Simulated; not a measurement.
Computed with an electronic-structure code on PBE0-D4/def2-TZVP structures; ΔE is electronic, products minus reactants. CCSD(T)/CBS adds triple-zeta CCSD(T) − MP2 to the extrapolated MP2 energy (def2 sets, frozen cores). This one scheme is used for every species. Functionals use def2-TZVPP. B3LYP here is the variant with VWN-RPA as its local correlation; programs differ in this. One conformer a species, not always the lowest.

Reaction (substitution at a C–B bond): `C=C=C([SiH3])BF` + NH₃ → `C=C=C(N)[SiH3]` + `BF`

| level | ΔE (kJ/mol) | difference from CCSD(T)/CBS |
| --- | --- | --- |
| PBE-D4 | 109.7 | -6.8 |
| r2SCAN-D4 | 117.8 | 1.3 |
| PBE0-D4 | 113.0 | -3.5 |
| B3LYP-D4 | 110.8 | -5.7 |
| ωB97X-V | 111.3 | -5.2 |
| ωB97M-V | 116.2 | -0.3 |
| B2PLYP | 113.3 | -3.2 |
| PBE | 109.2 | -7.3 |
| r2SCAN | 117.6 | 1.1 |
| PBE0 | 112.5 | -4.0 |
| B3LYP | 110.0 | -6.5 |
| HF/def2-TZVPP | 114.4 | -2.1 |
| MP2/def2-TZVPP | 118.4 | 1.9 |
| SCS-MP2/def2-TZVPP | 113.5 | -3.0 |
| CCSD/def2-TZVPP | 115.0 | -1.5 |
| CCSD(T)/def2-TZVPP | 114.8 | -1.7 |
| HF/def2-QZVPP | 114.4 | -2.1 |
| MP2/def2-QZVPP | 119.4 | 2.9 |
| SCS-MP2/def2-QZVPP | 114.5 | -2.0 |
| HF/CBS(def2) | 114.4 | -2.1 |
| MP2/CBS(def2) | 120.1 | 3.6 |
| CCSD/CBS(def2) | 116.6 | 0.1 |
| CCSD(T)/CBS | 116.5 | 0 |

Largest T1 diagnostic among the species: 0.014.

From PBE to PBE0 (25 % exact exchange), in def2-TZVPP and without D4, ΔE moves by +3.3 kJ/mol.

CCSD(T)/CBS has its own doubt, a few kJ/mol and more with outer-core shells, so smaller differences from it don't rank the levels.

Wall times of runs on species here (4 to 12 atoms): PBE0-D4/def2-TZVPP single point (4 runs), 0.3 to 3.8 s each; CCSD(T)/def2-TZVPP single point (4 runs), 0.8 s to 4.8 min each. They ran on 2 to 4 threads of various AMD EPYC and Arm Neoverse processors (where recorded). Some hosts were shared, so the times are rough. The program was a development build.
